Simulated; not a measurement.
Reaction: C2H4Cl2 (SMILES ClCCCl) → C2H4Cl2 (1,1-dichloroethane, SMILES CC(Cl)Cl)
Each species at its own B3LYP-D3(BJ)/def2-TZVP minimum, one conformer: 1,2-dichloroethane is anti.

Wanted: isomerisation energy (enthalpy at 298 K, B3LYP-D3(BJ) rigid-rotor harmonic-oscillator terms), in kcal/mol. Radicals and triplets start from unrestricted determinants; spin-orbit coupling is neglected. CBS(X,Y): correlation extrapolated as X^-3, Hartree-Fock from the larger set. A bracket is a step between two methods taken in the basis named. The functionals are non-relativistic, so their misses hold any scalar relativity. Double hybrids freeze cores in their MP2 part. 'core' is core correlation in cc-pwCVTZ (1s frozen past Ne), 'X2C' scalar relativity in cc-pVTZ-DK, both at CCSD(T).

From measured enthalpies of formation at 298 K: 0.6 kcal/mol (Active Thermochemical Tables 1.112 (ions: stationary electron), as tabulated in the package chemicals). The calculations leave out spin-orbit terms and the gauche form of 1,2-dichloroethane, which is part of the measured gas at 298 K. The misses below therefore hold this conformer term and the uncertainty of the measured value too, and differences of a few tenths of a kcal/mol don't rank the levels.

Q: What does PBE/def2-TZVPD give here, and how do the other levels compare?

A: PBE gives -0.4 kcal/mol, 1.0 kcal/mol below it. Errors of the others: r2SCAN/def2-TZVPD -1.1; PBE0/def2-TZVPD -0.4; wB97M-V/def2-TZVPD -0.7; B2PLYP/def2-TZVPD -0.4; CCSD(T)/CBS(cc-pV(T+d)Z,cc-pV(Q+d)Z) + core + X2C -0.6; CCSD(T)/CBS(cc-pV(T+d)Z,cc-pV(Q+d)Z) + [CCSDT(Q) - CCSD(T)]/cc-pV(D+d)Z + core + X2C -0.6 kcal/mol. All of them lie below the measured value, and they differ from each other too little to be ranked here.
